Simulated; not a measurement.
`F[CH2][Zn][F]` + HCl → `[F][Zn][Cl]` + `CF`  (ligand exchange at a Zn–C bond)

Program: an electronic-structure code. Geometries: PBE0-D4/def2-TZVP. ΔE: electronic, gas phase. CBS: MP2 limit from def2 TZ/QZ plus the TZ coupled-cluster correction, frozen cores. This one scheme is used for every species. DFT in def2-TZVPP. HSE06 is defined as in plane-wave codes. Scalar relativity is left out up to krypton. Each species was taken in one conformer, which may not be the lowest.

Task: Is it downhill or uphill in electronic energy at CCSD(T)/CBS, and by how much? (Best estimate.)

Result: The calculation gave: Downhill: ΔE = -1.62 eV.

Task: What do these levels give: PBE-D4, BLYP-D4, r2SCAN-D4, HSE06-D4, BHLYP-D4, PBE0, r2SCANh, HSE06, HF/def2-TZVPP, SCS-MP2/def2-TZVPP, CCSD(T)/def2-TZVPP, MP2/def2-QZVPP? (Best estimate.)

Result: The calculation gave: PBE-D4 -1.36, BLYP-D4 -1.36, r2SCAN-D4 -1.50, HSE06-D4 -1.52, BHLYP-D4 -1.68, PBE0 -1.52, r2SCANh -1.55, HSE06 -1.53, HF/def2-TZVPP -1.98, SCS-MP2/def2-TZVPP -1.59, CCSD(T)/def2-TZVPP -1.55, MP2/def2-QZVPP -1.61 eV.

Largest T1 diagnostic among the species: 0.016.

From PBE to PBE0 (25 % exact exchange), in def2-TZVPP and without D4, ΔE moves by −0.16 eV. In def2-TZVPP, CCSD(T) changes the Hartree–Fock value by +0.44 eV (the triples alone add +0.05 eV) and MP2 by +0.43 eV.

Wall times of runs on species here (2 to 6 atoms): BLYP-D4/def2-TZVPP single point (4 runs), 0.2 to 2.2 s each; PBE0-D4/def2-TZVP vibrational analysis (4 runs), 1.5 to 56 s each. They ran on 2 to 4 threads of Arm Neoverse V1 (where recorded). Some hosts were shared, so the times are rough. The program was a development build.
